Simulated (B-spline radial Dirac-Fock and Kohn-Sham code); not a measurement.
Energy-loss ionisation edge M5 of Cf

System: the free californium atom in the configuration [Rn] 5f10 7s2. Method: the first Born approximation with generalised oscillator strengths from a Dirac-Hartree-Slater potential (longitudinal and transverse terms; continuum final states only, so no white lines or fine structure). Computed with an atomic code on a B-spline grid. The edge is taken at 4247.0 eV (tabulated value).

Edge shape dσ/dE in barn per eV:

```
E − edge (eV)  80 kV, 20 mrad  120 kV, 50 mrad  200 kV, 10 mrad
            1          0.0194           0.0799           0.0135
            3          0.0345            0.135           0.0248
            6          0.0615            0.235           0.0448
           10          0.0993            0.375           0.0727
           15           0.137            0.518            0.101
           20           0.159            0.600            0.117
           30           0.175            0.660            0.129
           40           0.180            0.680            0.132
           50           0.182            0.689            0.134
           65           0.180            0.686            0.133
           80           0.176            0.673            0.130
          100           0.172            0.660            0.126
          125           0.167            0.645            0.123
          150           0.162            0.628            0.119
          200           0.152            0.598            0.112
          250           0.143            0.570            0.105
          300           0.135            0.544           0.0990
```

For the first setting the maximum lies 50 eV above the edge, a delayed edge: the centrifugal barrier keeps slow electrons of high angular momentum away from the core. The intensity 300 eV above the edge is 74 % of the maximum.
